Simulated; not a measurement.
The structure below was handed to an optimiser as a first guess. [GaH2Cl2]−, start shape: square pyramidal cap; pre-relaxed with PBE0/def2-TZVPD. The geometry shown is the pre-relaxed one.

```xyz
5

Ga     0.1914     0.1914     0.0418
H      1.8023     0.0223     0.1996
H      0.0223     1.8023     0.1996
Cl    -2.1501     0.1341    -0.2206
Cl     0.1341    -2.1501    -0.2206
```
Charge -1, spin multiplicity 1.

Task: Does this structure survive relaxation with frozen-core MP2/def2-TZVPD, restricted as run, and what comes out?

Result: After 6 energy evaluations the energy has fallen by 0.07 kcal/mol and the intended bonds are there, in a shape that is four-coordinate with largest angles of 173° and 173°, trans Cl/H, Cl/H. The end point (C2v): first-order saddle, 615i cm⁻¹. The lowest imaginary mode moves mainly H2, H3. The symmetry of the start probably held the run here.
Followed downhill from there, the structure relaxes by a further 47.0 kcal/mol and now the bonds are those of the previous point, in a shape that is tetrahedral (now against before: Cl–Ga 2.26 against 2.35 Å; sorted bond angles differing by up to 65°). The end point (C2v): minimum.

Final geometry:
```xyz
5

Ga     0.1606     0.1606     0.0351
H      1.0749     0.0966     1.3198
H      0.3512     1.3296    -1.0078
Cl    -1.9938     0.2092     0.7307
Cl     0.4071    -1.7959    -1.0779
```

Bonds are judged by distance (1.2 times the sum of covalent radii, 1.32 for bridging hydrogen, 1.5 where pieces are held stiffly; atoms across a flat four-ring of two O, N, S or halogen bridges, and doubly bridged s-block atoms, are not joined).
